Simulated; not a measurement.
Results of a calculation; reference values are marked as such.
Question: Coulomb parameter of the 3d shell of neutral cobalt in the model configuration [Ar] 3d8 4s1, as a second difference U = [E(n + 0.25) + E(n - 0.25) - 2 E(n)] / (0.25)^2 with all orbitals relaxed. "Bare": the charge of the atom changes with n. "Screened": the 4s shell takes up the change at fixed total charge, which measures U(3d,3d) + U(4s,4s) - 2 U(3d,4s). Code: a radial shooting solver on a logarithmic mesh with Libxc functionals. Model: scalar-relativistic Kohn-Sham, BLYP, spin-unpolarised, spherical densities, finite nucleus; Fermi nuclear charge, rms radius 3.7875 fm. Estimate both.

Answer: U(bare) = 10.374 eV, U(screened by 4s) = 2.288 eV, against the Slater integral F0(3d,3d) = 22.130 eV with frozen orbitals. The step up makes a negative ion, whose loosely bound charge lowers the bare value.

Cost: 5 timed runs behind this took 0.09 to 0.1 s of wall time each (median 0.1 s), on one thread (processor not recorded).
